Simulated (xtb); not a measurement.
Input for xtb:
```
$ xtb mol.xyz --gfn 2 --json

# file mol.xyz
3

F     -1.46348443    -0.30712072     0.00275987
C     -0.53985773     0.63598266     0.02854521
Cl     0.96532390    -0.06187114    -0.01153588
```

**Question.** What does this run give for the HOMO-LUMO gap, partial charges in atom order, total energy?

**Answer.** 
The HOMO-LUMO gap is 2.13 eV. The partial charges in atom order is F1 -0.10, C2 0.07, Cl3 0.03. The total energy comes out as -11.3094 Eh.
